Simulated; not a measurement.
Values are calculated unless marked as measured or tabulated.
Species: In+. Configuration: [Kr] 4d10 5s2 (the NIST ground configuration).

Code: a radial shooting solver on a logarithmic mesh with Libxc functionals. Model: scalar-relativistic Kohn-Sham, PBE, spin-unpolarised, spherical densities, finite nucleus; Fermi nuclear charge, rms radius 4.6156 fm.

Energy parts (eV):
| part | energy |
|---|---|
| total | -160038.244 |
| kinetic | 166800.980 |
| electron-nucleus | -386601.445 |
| Hartree | 64097.654 |
| exchange-correlation | -4335.434 |

Orbitals (lengths in bohr, moments of r in powers of bohr; <r^-3> diverges for s and p1/2; r(max) is where P^2 peaks):
orbital  occ.  eigenvalue (eV)   r(max)  <r^-3>
1s          2        -27760.27  0.01922       -
2s          2        -4162.919   0.1086       -
2p          6        -3737.313  0.08692    4374
3s          2        -795.9960   0.3155       -
3p          6        -656.6010   0.3088   800.6
3d         10        -440.1754   0.2582   109.9
4s          2        -127.1172   0.7698       -
4p          6         -85.5996   0.8161   139.8
4d         10         -26.0736   0.9312   12.35
5s          2         -14.9249    2.111       -

The highest occupied level is 5s at -14.925 eV. For comparison, the ionisation energy in NIST's Atomic Spectra Database is 18.870 eV (measured). In exact Kohn-Sham theory the highest level is minus the ionisation energy, but local and semilocal functionals leave it too shallow, through self-interaction and a potential that decays too fast; potentials with the right tail come closer. Summed over all electrons, <r^2> = 40.62 bohr^2, which gives a Langevin (diamagnetic) susceptibility term of -32.2 x 10^-6 cm^3/mol.

The run behind this took 0.07 s of wall time on one thread (processor not recorded).
